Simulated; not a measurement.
All-electron atom: Ra II in [Rn] 5f1 (not the ground configuration).

Calculated with a radial shooting solver on a logarithmic mesh with Libxc functionals: non-relativistic Kohn-Sham, LDA (Slater exchange, Perdew-Wang correlation), spin-unpolarised, spherical densities, point nucleus; relativity is left out, which matters for an element this heavy.

Energy parts (eV):
| part | energy |
|---|---|
| total | -628267.02 |
| kinetic | 628082.35 |
| electron-nucleus | -1491696.87 |
| Hartree | 246116.79 |
| exchange-correlation | -10769.29 |

Orbitals (lengths in bohr, moments of r in powers of bohr; r(max) is where P^2 peaks):
| orbital | occ. | eigenvalue (eV) | r(max) |
|---|---|---|---|
| 1s | 2 | -91505.13 | 0.01142 |
| 2s | 2 | -15703.91 | 0.06186 |
| 2p | 6 | -15170.93 | 0.04788 |
| 3s | 2 | -3881.220 | 0.1678 |
| 3p | 6 | -3622.470 | 0.1573 |
| 3d | 10 | -3137.668 | 0.1228 |
| 4s | 2 | -939.5317 | 0.3684 |
| 4p | 6 | -822.4029 | 0.3655 |
| 4d | 10 | -604.3533 | 0.3539 |
| 4f | 14 | -304.2690 | 0.3039 |
| 5s | 2 | -194.3532 | 0.7722 |
| 5p | 6 | -151.0716 | 0.8010 |
| 5d | 10 | -76.9924 | 0.8792 |
| 5f | 1 | -2.7840 | 1.289 |
| 6s | 2 | -30.2492 | 1.716 |
| 6p | 6 | -19.2863 | 1.919 |

The highest occupied level is 5f at -2.784 eV. Summed over all electrons, <r^2> = 73.12 bohr^2, which gives a Langevin (diamagnetic) susceptibility term of -57.9 x 10^-6 cm^3/mol. Virial ratio -V/T = 2.00029. The electron density at the nucleus is 4.904e+05 e/bohr^3.

Run time: the calculation behind this took 0.2 s (wall time) on one thread (processor not recorded).
